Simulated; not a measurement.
Compare A (`BC[SiH](N)Cl`) with its isomer B (`BN[SiH](C)Cl`).

Computed with an electronic-structure code on PBE0-D4/def2-TZVP structures; ΔE is electronic, products minus reactants. CCSD(T)/CBS is the MP2 limit (def2-TZVPP, def2-QZVPP) plus CCSD(T) − MP2 in def2-TZVPP, frozen cores. DFT in def2-TZVPP. One conformer a species, not always the lowest.

Task: Which isomer does CCSD(T)/CBS put lower? Give the gap. (An estimate is asked.)

Result: The calculation gave: B, by 28.3 kcal/mol.

Task: Give E(B) − E(A) in kcal/mol with HF/def2-TZVPP, PBE0-D4, CCSD(T)/def2-TZVPP, B2PLYP, PBE-D4, r2SCAN-D4, CCSD/def2-TZVPP. (Best estimate.)

Result: Computed: HF/def2-TZVPP -28.7, PBE0-D4 -27.8, CCSD(T)/def2-TZVPP -28.7, B2PLYP -29.1, PBE-D4 -28.0, r2SCAN-D4 -28.1, CCSD/def2-TZVPP -28.6. None reverses the order clearly.

Largest T1 diagnostic: 0.011.

Wall times of runs on species here: CCSD(T)/def2-TZVPP single point (2 runs), 2.8 to 3.6 min each. They ran on 4 threads of Arm Neoverse V1 or Arm Neoverse V2. Shared hosts; development build.
